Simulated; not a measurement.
Values are calculated unless marked as measured or tabulated.
No94+, 8 electrons, occupied as [He] 2s2 2p4 (the NIST ground configuration). Level of theory: scalar-relativistic Kohn-Sham, PBE, spin-unpolarised, spherical densities, point nucleus (a radial shooting solver on a logarithmic mesh with Libxc functionals).

Unscreened Slater integrals over Kohn-Sham orbitals (hartree). Empty in this configuration: 3s.

| integral | value |
|---|---|
| F0(2p,2p) | 19.959 |
| F2(2p,2p) | 9.3512 |
| F0(2p,2s) | 19.334 |
| G1(2p,2s) | 11.371 |
| F0(2p,1s) | 27.450 |
| G1(2p,1s) | 5.0709 |
| F0(2p,3s) | 10.091 |
| G1(2p,3s) | 1.1210 |
| F0(2s,2s) | 19.054 |
| F0(2s,1s) | 27.524 |
| G0(2s,1s) | 3.1403 |
| F0(2s,3s) | 10.035 |
| G0(2s,3s) | 0.91839 |
| F0(1s,1s) | 84.008 |
| F0(1s,3s) | 12.051 |
| G0(1s,3s) | 0.73993 |
| F0(3s,3s) | 7.7723 |

Derived for the open shells (J is the average intra-shell exchange parameter used in DFT+U). 2p: J = F2/5 = 1.870 hartree.

Run time: the calculation behind this needed 0.05 s (wall time) on one thread (processor not recorded).
